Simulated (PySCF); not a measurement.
H₄HfO₄, charge +1, doublet, at the geometry of the source list (the multiplicity is a formal guess) (core potentials on Hf). Base run: DF-B3LYP/def2-TZVP in PySCF.

PySCF was given this input:
```python
from pyscf import gto, scf, dft

mol = gto.Mole()
mol.atom = '''
    Hf    0.03150000   -0.21370000   -0.03530000
    O     1.54540000   -0.43880000   -1.10870000
    H     2.14800000    0.31340000   -1.13200000
    O     0.44270000    0.01220000    1.77320000
    H     0.34870000    0.93750000    2.02920000
    O    -0.61720000    1.44510000   -0.60730000
    H    -1.08080000    1.38450000   -1.45360000
    O    -1.31010000   -1.51260000   -0.15670000
    H    -1.50840000   -1.92750000    0.69120000
'''
mol.basis = 'def2-tzvp'
mol.ecp = {'Hf': 'def2-tzvp'}
mol.charge = 1
mol.spin = 1
mol.verbose = 4
mol.build()

mf = dft.UKS(mol)
mf.xc = 'b3lyp'
mf = mf.density_fit(auxbasis='def2-universal-jkfit')
mf.kernel()
```

The base run was repeated with changes; each row names its change, and settings that it needs were set with it.

| change | ΔE vs base (kcal/mol) | <S^2> | SCF cycles | outcome |
|---|---|---|---|---|
| base | 0.000 | 0.762 | 24 | converged |
| charge = 0; multiplicity = 1 | -249.4 | 0.000 | 11 | converged |
| charge = 3; multiplicity = 2 | - | - | 50 | not converged |
| charge = 2; multiplicity = 3 | - | - | 50 | not converged |
| reference = restricted open-shell | - | - | 50 | not converged |
| charge = 1; multiplicity = 6 | 340.2 | 8.774 | 30 | converged |
| charge = 2; multiplicity = 1 | 416.2 | 0.000 | 22 | converged |
| charge = 1; multiplicity = 4; reference = restricted open-shell | 170.3 | 3.750 | 46 | converged |
| charge = 1; multiplicity = 4 | - | - | 50 | not converged |

Open shells are given as the SCF converged; they aren't shown to be the lowest states, and a large step between rows can be another state.

All states are at the same geometry, so the differences are vertical. Another spin state of an ion may lie lower. Anions depend strongly on diffuse functions, and one that lies above the neutral species isn't bound at this level. A row whose <S^2> is well above S(S+1) is a mixture of spin states.
